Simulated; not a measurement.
cis-PdBr2(CNMe)2 (C₄H₆Br₂N₂Pd). Charge 0, multiplicity 1. Geometry B3LYP-D4/def2-SVP, basis def2-TZVP.

```csv
run,HOMO (eV),LUMO (eV)
A,-5.59,-2.88
B,-9.02,0.15
C,-5.64,-2.73
D,-7.42,-0.88
E,-6.45,-1.99
F,-5.32,-2.85
```

In the def2 sets Pd takes a core potential; there is no spin–orbit coupling. LC-ωPBE has ω = 0.4 bohr⁻¹. No other spin state of charge 0 was run. Another isomer (singlet) lies 0.23 eV lower at PBE0-D4/def2-TZVP; other spin states weren't run for this one.

Question: The runs used B97M-V, BHLYP, LC-ωPBE, PBE, PBE0, r2SCAN. Estimate which is which.

Answer: A r2SCAN (0 % exact exchange); B LC-ωPBE (range-separated); C B97M-V (0 % exact exchange); D BHLYP (50 % exact exchange); E PBE0 (25 % exact exchange); F PBE (0 % exact exchange). Exact exchange lowers occupied and raises empty levels; among semilocal functionals meta-GGAs tend to open the gap a little, and such runs are hard to tell apart. The gap grows from 2.46 eV (PBE) to 9.17 eV (LC-ωPBE).

Run times: 6 timed runs behind this (inputs of 15 atoms) took 10 to 39 s of wall time each (median 18 s), on 4 threads of Arm Neoverse V1. The hosts were shared, and the program was a development build.
